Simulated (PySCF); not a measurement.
## Spinor energies of Np⁸⁸⁺ (neptunium, charge +88)

Start: [He] 2s2 2p1; 2p1/2 filled at m_j = +1/2. Calculated with PySCF 2.14 in an even-tempered Gaussian basis (16 s from 90 bohr⁻², ratio 2.4; 13 p from 120 bohr⁻², ratio 2.4; 5 d from 370 bohr⁻², ratio 2.6; 4 f from 550 bohr⁻², ratio 2.6): generalised Hartree-Fock with the X2C-1e Hamiltonian and a Gaussian nucleus; one run each with spin-orbit coupling (SO) switched off, then screened by Boettger's factors.

| spinor shell | electrons | ε, spin-free (eV) | ε, screened SO (eV) | weight of nominal j (screened SO) | rms radius, screened SO (bohr) |
| --- | --- | --- | --- | --- | --- |
| 1s1/2 | 2 | -131384.0 | -131287.7 | 1.000 | 0.0150 |
| 2s1/2 | 2 | -32886.2 | -32856.1 | 1.000 | 0.0589 |
| 2p1/2 | 1 | -29327.1 | -32548.6 | 1.000 | 0.0488 |

```csv
quantity,spin-free,screened SO
E (hartree),-13422.12588,-13540.50078
M_J,1/2,1/2
⟨J²⟩,0.750,0.750
⟨L²⟩,2.000,2.000
⟨S²⟩,0.750,0.750
```

Each row is a mean over spinors that exchange with the open shell spreads.

Breit and QED terms are absent; they matter most for the inner s and p1/2 levels.

Densities and radii are taken from the X2C orbitals without a picture-change correction, which distorts them close to the nucleus.

Without spin-orbit coupling the j labels of p, d and f shells carry no meaning; the spin-free column gives the mean over the occupied spinors of each nl shell.
